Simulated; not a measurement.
Reaction (formal exchange of groups at a C–Te bond): `[SiH3]C(Cl)(Cl)[TeH]` + SiH₄ → `[SiH3]C([SiH3])(Cl)Cl` + H₂Te

Gas-phase electronic energies from the program, PBE0-D4/def2-TZVP geometries. CBS: MP2 limit from def2 TZ/QZ plus the TZ coupled-cluster correction, frozen cores. This one scheme is used for every species. Functionals use def2-TZVPP. B3LYP here is the variant with VWN-RPA as its local correlation; programs differ in this. def2 core potentials past Kr. For Te outer-core shells are correlated without core-valence functions, which leaves a few kJ/mol of doubt a bond.

```tsv
level	ΔE (kcal/mol)	difference from CCSD(T)/CBS
PBE-D4	-8.1	-0.5
B3LYP-D4	-8.7	-1.1
ωB97X-V	-10.0	-2.4
ωB97M-V	-10.2	-2.6
r2SCAN	-9.5	-1.9
HF/def2-TZVPP	-12.4	-4.8
CCSD(T)/def2-TZVPP	-9.1	-1.5
HF/def2-QZVPP	-12.3	-4.7
HF/CBS(def2)	-12.3	-4.7
CCSD/CBS(def2)	-8.5	-0.9
CCSD(T)/CBS	-7.6	0
```

Largest T1 diagnostic among the species: 0.011.

In def2-TZVPP, CCSD(T) changes the Hartree–Fock value by +3.3 kcal/mol (the triples alone add +0.9 kcal/mol) and MP2 changes it by +5.5 kcal/mol. From PBE to PBE0 (25 % exact exchange), in def2-TZVPP and without D4, ΔE moves by −1.4 kcal/mol. The D4 term adds +0.8 kcal/mol with B3LYP and +0.4 kcal/mol with PBE0; it sums over pairs of atoms, weighted by their polarisabilities, and B3LYP, whose exchange is more repulsive, gets the larger term.

CCSD(T)/CBS has its own doubt, a few kJ/mol and more with outer-core shells, so smaller differences from it don't rank the levels.

Wall-clock times of runs on species here (3 to 11 atoms): PBE-D4/def2-TZVPP single point (4 runs), 0.3 to 3.4 s each; B3LYP-D4/def2-TZVPP single point (4 runs), 0.35 to 8 s each; PBE0-D4/def2-TZVP vibrational analysis (3 runs), 1.5 s to 4.6 min each; CCSD(T)/def2-TZVPP single point (4 runs), 0.75 s to 4 min each. They ran on 2 to 4 threads of Arm Neoverse V1 or Intel Xeon Platinum 8375C (where recorded). Some hosts were shared with other jobs. The program was a development build.
